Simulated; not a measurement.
Spin states of [Al(Me)H]+ ([CH3][AlH+]). Each multiplicity (1, 3) was relaxed separately, from its own r2SCANh/def2-TZVP geometry; that of the singlet:

```xyz
6

Al    -0.6554    -0.8989    -0.4325
C      0.3845     0.5271     0.2536
H      0.1902     0.6602     1.3205
H      0.1406     1.4585    -0.2631
H      1.4488     0.3218     0.1168
H     -1.5087    -2.0687    -0.9953
```

Charge 1. Energies are electronic, without zero-point terms. Only these multiplicities were tried. The multiplicity alone is fixed; the spatial state is the one that the search reached.

Problem. Give the order of the spin states from frozen-core CCSD(T)/def2-TZVP (restricted for the singlet, unrestricted otherwise).

Solution. Singlet < triplet. The singlet lies lowest; the triplet follows 65.4 kcal/mol above it.

| state | ΔE (kcal/mol) | <S²> of the reference | point group | bonding | Hessian |
|---|---|---|---|---|---|
| singlet | 0.0 | 0.00 | C3v | same bonds, linear | minimum |
| triplet | 65.4 | 2.04 | Cs | same bonds, bent, 85° | minimum |

- singlet: distances Al1–C2 1.911 Å, Al1–H6 1.555 Å; angles at Al1 180°.
- triplet: distances Al1–C2 2.279 Å, Al1–H6 1.630 Å; angles at Al1 85°.
